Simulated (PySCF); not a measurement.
Al(H)3(HNMe2) (C2H10AlN), SMILES CNC.[AlH3] (of its parts, which are bonded in the computed structure), neutral, multiplicity 1.

The structure is a stationary point at PBE0-D3(BJ)/def2-SVP. The structure was generated by enumeration; whether it is a known compound was not checked.

Computed with PBE0-D3(BJ)/def2-SVP run with PySCF.

Frequencies are harmonic and unscaled.

Q: Estimate the vibrational spectrum. (Estimate from the structure and the level; the computed values follow.)

A: 
```
mode  ν (cm⁻¹)  IR (km/mol)  Raman (Å⁴/amu)  depolarisation  moving atoms (share of kinetic energy)
----  --------  -----------  --------------  --------------  --------------------------------------
1          109          0.3             0.1            0.75                           H 91 %, C 9 %
2          207          3.7             1.3            0.74          H 71 %, Al 10 %, C 10 %, N 9 %
3          207          4.6             0.5            0.75         C 39 %, H 37 %, N 12 %, Al 12 %
4          227          0.0             0.1            0.75                                  H 97 %
5          272          0.1             0.3            0.07                 H 56 %, Al 23 %, C 19 %
6          366          4.5             3.4            0.73         H 50 %, C 20 %, N 20 %, Al 10 %
7          455         14.4             2.9            0.17         H 32 %, N 32 %, C 21 %, Al 15 %
8          520         24.8            19.2            0.75                                  H 88 %
9          553         33.3            12.3            0.74                          H 72 %, N 19 %
10         758        446.6             4.7            0.75                                  H 92 %
11         766        183.8            11.4            0.75                                  H 95 %
12         773        296.1             8.8            0.74                                  H 94 %
13         953         20.8             7.9            0.45                  C 48 %, H 29 %, N 23 %
14        1016         62.7             7.7            0.66                                  H 94 %
15        1036         12.3             0.2            0.75                          H 84 %, C 14 %
16        1090          0.3             8.5            0.75                          H 72 %, C 24 %
17        1180         29.0             1.3            0.75                  N 43 %, C 31 %, H 26 %
18        1241         10.1             1.1            0.30                  H 54 %, N 24 %, C 21 %
19        1266          5.2             0.9            0.35                  H 63 %, C 22 %, N 16 %
20        1421          4.5             2.6            0.75                          H 85 %, C 13 %
21        1434          0.6             0.8            0.75                          H 84 %, C 11 %
22        1451          2.1             5.3            0.49                          H 83 %, C 17 %
23        1467          3.2            15.4            0.75                                  H 97 %
24        1480         29.0             6.7            0.75                                  H 97 %
25        1483         18.8             9.5            0.75                                  H 92 %
26        1485         20.1            15.1            0.74                                  H 97 %
27        1846        302.5            35.2            0.75                                  H 95 %
28        1846        319.0            40.2            0.75                                  H 95 %
29        1864         44.9           230.4            0.03                                 H 100 %
30        3051         14.8             6.3            0.75                                  H 97 %
31        3053         40.3           251.0            0.05                                  H 97 %
32        3153         16.5            96.2            0.72                           H 91 %, C 9 %
33        3156          0.0            13.9            0.75                           H 91 %, C 9 %
34        3188          1.9            49.3            0.72                          H 90 %, C 10 %
35        3188          0.9            30.9            0.75                          H 90 %, C 10 %
36        3525         26.9            48.2            0.22                                  H 93 %
```
